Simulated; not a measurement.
`Cl[SiH2]Cl` + `C=CCN[SiH3]` → `C=CCN[SiH2]Cl` + `[SiH3]Cl`  (redistribution)

Computed with an electronic-structure code on PBE0-D4/def2-TZVP structures; ΔE is electronic, products minus reactants. CCSD(T)/CBS adds triple-zeta CCSD(T) − MP2 to the extrapolated MP2 energy (def2 sets, frozen cores). This one scheme is used for every species. Functionals use def2-TZVPP. One conformer a species, not always the lowest.

| level | ΔE (eV) |
| --- | --- |
| ωB97X-V | -0.21 |
| r2SCAN | -0.20 |
| HF/def2-TZVPP | -0.20 |
| SCS-MP2/def2-TZVPP | -0.19 |
| CCSD(T)/def2-TZVPP | -0.21 |
| MP2/def2-QZVPP | -0.20 |
| SCS-MP2/def2-QZVPP | -0.19 |
| CCSD/CBS(def2) | -0.20 |

Task: What does CCSD(T)/CBS give? (An estimate is asked.)

Result: Computed: -0.20 eV. The listed levels differ from it by -0.01, 0.00, 0.00, 0.01, -0.01, 0.00, 0.01, 0.00 eV.

Largest T1 diagnostic among the species: 0.011.

CCSD(T)/CBS has its own doubt, a few kJ/mol and more with outer-core shells, so smaller differences from it don't rank the levels.

Wall-clock times of runs on species here: PBE0-D4/def2-TZVP relaxation (4 runs), 5.5 s to 2 min each. They ran on 2 to 4 threads of AMD EPYC 7R13 (where recorded), plus one NVIDIA H100 GPU for one of the runs. Some shared hosts and GPUs; development build.
